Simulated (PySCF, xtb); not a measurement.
C5H5Cl, SMILES C=C(Cl)C#CC.

GFN2-xTB run with xtb at its own geometry gives an orbital gap of 3.92 eV and a dipole moment of 2.29 D.

Geometry optimised at PBE-D3(BJ)/def2-SVP. This is a generated structure with no PubChem entry under its InChIKey; it may be hypothetical.

Task: What does PBE/def2-TZVP in PySCF give? (The exact figures need the calculation; the answer reports its results.)

Result: gap 3.81 eV (levels -5.85 and -2.04 eV), dipole 2.23 D.
